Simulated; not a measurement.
Results of a calculation; reference values are marked as such.
Correlation energies from several functionals, in hartree. Species: Re [Xe] 4f14 5d5 6s2; Sn2+ [Kr] 4d10 5s2; Sb [Kr] 4d10 5s2 5p3. Level of theory: non-relativistic Kohn-Sham, exchange-only B88, spin-polarised, spherical densities, point nucleus (a radial shooting solver on a logarithmic mesh with Libxc functionals). Every spin shell is full or empty, so the densities are truly spherical. Functionals are evaluated on that one density, not self-consistently.

functional       Re     Sn2+       Sb
PW92        -7.6632  -4.6724  -4.8313
VWN5        -7.6955  -4.6929  -4.8528
PZ          -7.6630  -4.6709  -4.8282
PBE         -4.4709  -2.5955  -2.6997
PBEsol      -5.0164  -2.9378  -3.0559
AM05        -7.2115  -4.3531  -4.5032
OP (B88)    -3.8954  -2.4040  -2.4732
SCAN        -4.5347  -2.5943  -2.6985
r2SCAN      -4.5520  -2.6098  -2.7152

Time and hardware: 3 timed runs behind this took 0.15 to 0.2 s of wall time each, on one thread (processor not recorded).
